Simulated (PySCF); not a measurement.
Job file and geometry (Å, from GFN2-xTB, dihedral held) of an NMR shielding run on `BOCC=C`, C₃H₇BO, PySCF, GIAO PBE0/pcSseg-1 NMR shielding, non-relativistic, gas phase; density fitting, a coarse starting grid and PySCF grid level 2 are the driver's defaults:

```
$ OMP_NUM_THREADS=1 python probes_run.py task.json out

{"job": {"kind": "nmr", "xc": "PBE0", "basis": "pcSseg-1", "pop": true}, "charge": 0, "multiplicity": 1}
B      0.210285     1.503779     1.388405
O      0.651405     0.396636     0.811685
C      0.114890    -0.142656    -0.384489
C     -1.339305    -0.484511    -0.254313
C     -2.258409    -0.180154    -1.150030
H      0.765450     1.800722     2.377212
H     -0.669749     2.154499     0.944519
H      0.690209    -1.055382    -0.591993
H      0.265367     0.561766    -1.211061
H     -1.596319    -1.009736     0.655851
H     -3.291166    -0.454870    -1.021217
H     -2.013515     0.348577    -2.056676
```

Question: Write the output of this run.

Answer: 
```
coarse grid: 9776 points
cycle   1  E = -218.2025109462  dE =  4.931e-01  |g| = 5.571e-01  |ddm| = 2.872e+00
cycle   2  E = -218.1320020793  dE =  7.051e-02  |g| = 8.433e-01  |ddm| = 1.056e+00
cycle   3  E = -218.2614929899  dE = -1.295e-01  |g| = 1.026e-01  |ddm| = 7.105e-01
cycle   4  E = -218.2635509431  dE = -2.058e-03  |g| = 2.883e-02  |ddm| = 8.853e-02
cycle   5  E = -218.2637346991  dE = -1.838e-04  |g| = 9.855e-03  |ddm| = 2.803e-02
cycle   6  E = -218.2637563683  dE = -2.167e-05  |g| = 4.012e-03  |ddm| = 1.015e-02
cycle   7  E = -218.2637603546  dE = -3.986e-06  |g| = 5.064e-04  |ddm| = 3.184e-03
final grid: 93648 points
cycle   8  E = -218.3045494675  dE = -2.799e-05  |g| = 1.002e-02  |ddm| = 2.021e-02
cycle   9  E = -218.3045289602  dE =  2.051e-05  |g| = 1.490e-02  |ddm| = 1.452e-02
cycle  10  E = -218.3045690519  dE = -4.009e-05  |g| = 1.523e-03  |ddm| = 9.481e-03
cycle  11  E = -218.3045695757  dE = -5.237e-07  |g| = 1.782e-04  |ddm| = 1.426e-03
cycle  12  E = -218.3045695821  dE = -6.425e-09  |g| = 7.283e-05  |ddm| = 1.919e-04
cycle  13  E = -218.3045695831  dE = -1.041e-09  |g| = 3.653e-05  |ddm| = 7.381e-05
cycle  14  E = -218.3045695835  dE = -3.324e-10  |g| = 7.193e-06  |ddm| = 3.387e-05
converged SCF energy = -218.3045695835

GIAO shielding tensors (ppm)
atom      isotropic    diamagn.    paramagn.     s11        s22        s33       span
  0 B       53.994     195.683    -141.688     15.519     39.508    106.956     91.437
  1 O      109.388     393.953    -284.566    -92.768     57.771    363.161    455.929
  2 C      110.946     243.943    -132.997     87.656     98.305    146.877     59.221
  3 C       39.857     257.745    -217.888    -78.238     47.562    150.246    228.484
  4 C       62.378     253.772    -191.394    -50.913     74.048    163.998    214.911
  5 H       26.588      30.411      -3.823     26.184     26.283     27.297      1.114
  6 H       26.366      31.125      -4.759     24.304     26.128     28.666      4.363
  7 H       26.513      29.300      -2.788     22.931     26.962     29.645      6.714
  8 H       27.187      31.164      -3.977     24.002     27.255     30.303      6.301
  9 H       25.518      31.646      -6.128     23.164     25.368     28.022      4.858
 10 H       26.170      28.555      -2.385     23.322     25.659     29.530      6.208
 11 H       26.172      31.036      -4.864     22.940     25.891     29.684      6.743
```

The geometry is no minimum: GFN2-xTB, dihedral held.

Size and cost of the density-fitted run: 120 basis functions, 17 s wall time on 1 thread of an Arm Neoverse N1, shared host; peak memory 0.53 GiB.
